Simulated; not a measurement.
System: dimethylsilyloxyboronic acid, C2H9BO3Si, net charge 0, singlet state. SMILES: C[SiH](C)OB(O)O
Geometry from a B3LYP-D3(BJ)/def2-TZVP optimisation:
```xyz
16

C     -2.1160     1.4315     0.5494
Si    -1.0514     0.4086    -0.5868
C     -1.6124    -1.3796    -0.6030
O      0.5164     0.5360    -0.0881
B      1.5976    -0.2088     0.3111
O      2.7790     0.4106     0.6064
O      1.5813    -1.5717     0.4450
H     -3.1568     1.4246     0.2168
H     -1.7774     2.4690     0.5722
H     -2.0850     1.0438     1.5703
H     -1.1140     0.9458    -1.9672
H     -1.5884    -1.8230     0.3963
H     -1.0070    -1.9923    -1.2758
H     -2.6445    -1.4422    -0.9569
H      2.7237     1.3630     0.4883
H      0.7376    -1.9756     0.2302
```
Charge 0, spin multiplicity 1.

Quantity: vertical ionisation energy to the doublet, in eV. Terms: UHF or UKS for open shells; non-relativistic; 6-31G* and kin with 6d, 5d where marked; no dispersion term unless named; no spin-orbit coupling; each state is the SCF solution reached for its charge and spin; 6-311+G** with 5d, 6d on Na to Ar. First-principles rows: single points at B3LYP-D3(BJ) geometries.

```csv
level,program,vertical ionisation energy to the doublet (eV)
B3LYP/STO-3G,unnamed code,7.17
B3LYP/3-21G,unnamed code,10.10
B3LYP/6-31G*,unnamed code,10.23
B3LYP/6-311+G**,unnamed code,10.51
B3LYP/def2-TZVPD,unnamed code,10.47
```

No value to compare with is used here. The 4 habitual levels span 7.17 (B3LYP/STO-3G) to 10.51 eV (B3LYP/6-311+G**); B3LYP/def2-TZVPD gives 10.47.

The sets are all those run for this method; left out are runs that failed, that the program found above a lower state of the same kind, or whose <S^2> lies over 0.5 above the pure value.
